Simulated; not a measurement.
`B[C](=C)[AlH2]` + CH₃SH → `C=[C]([AlH2])SC` + BH₃  (substitution at a C–B bond)

Computed with an electronic-structure code on PBE0-D4/def2-TZVP structures; ΔE is electronic, products minus reactants. CCSD(T)/CBS is the MP2 limit (def2-TZVPP, def2-QZVPP) plus CCSD(T) − MP2 in def2-TZVPP, frozen cores. This one scheme is used for every species. DFT in def2-TZVPP. B3LYP here is the variant with VWN-RPA as its local correlation; programs differ in this. HSE06 is defined as in plane-wave codes. One conformer a species, not always the lowest.

```json
{"level": "B3LYP-D4", "ΔE (kJ/mol)": "45.9"}
{"level": "HSE06-D4", "ΔE (kJ/mol)": "46.1"}
```

Question: What does CCSD(T)/CBS give? (Best estimate.)

Answer: The calculation gave: +47.5 kJ/mol. The listed levels differ from it by -1.6, -1.4 kJ/mol.

Question: What do rigid-rotor, harmonic-oscillator terms from PBE0-D4/def2-TZVP frequencies (298.15 K, 1 bar) make of the CCSD(T)/CBS value? (Estimate.)

Answer: the program gave: ΔZPE = -3.3 kJ/mol, ΔH = +45.5 kJ/mol, ΔS = -28 J/(mol·K), ΔG = +53.8 kJ/mol. Modes under 50 cm⁻¹ make the entropy rough.

Largest T1 diagnostic among the species: 0.012.

Leaving LDA and LC-ωPBE aside and taking each functional with its dispersion term where it has one, the values, not all of them listed here, spread over 12.8 kJ/mol, from revPBE-D4 to B2PLYP. LDA lies −5.1 kJ/mol from PBE without D4. From r2SCAN to r2SCAN0 (25 % exact exchange), in def2-TZVPP and without D4, ΔE moves by +4.0 kJ/mol. At CCSD(T), def2-SVP lies +9.4 kJ/mol from the extrapolated value and def2-TZVPP +1.8 kJ/mol.

CCSD(T)/CBS has its own doubt, a few kJ/mol and more with outer-core shells, so smaller differences from it don't rank the levels.

Wall times of runs on species here (4 to 12 atoms): HSE06-D4/def2-TZVPP single point, 0.45 s on 2 threads; PBE0-D4/def2-TZVPP single point (4 runs), 0.35 to 3.9 s each on 2 to 4 threads; CCSD(T)/def2-QZVPP single point (2 runs), 4.6 to 14 s each on 2 to 4 threads; PBE0-D4/def2-TZVP vibrational analysis (4 runs), 3.5 s to 3.4 min each on 2 to 4 threads. They ran on Arm Neoverse V1 or Intel Xeon 6975P-C (where recorded). Some hosts were shared, and the program was a development build.
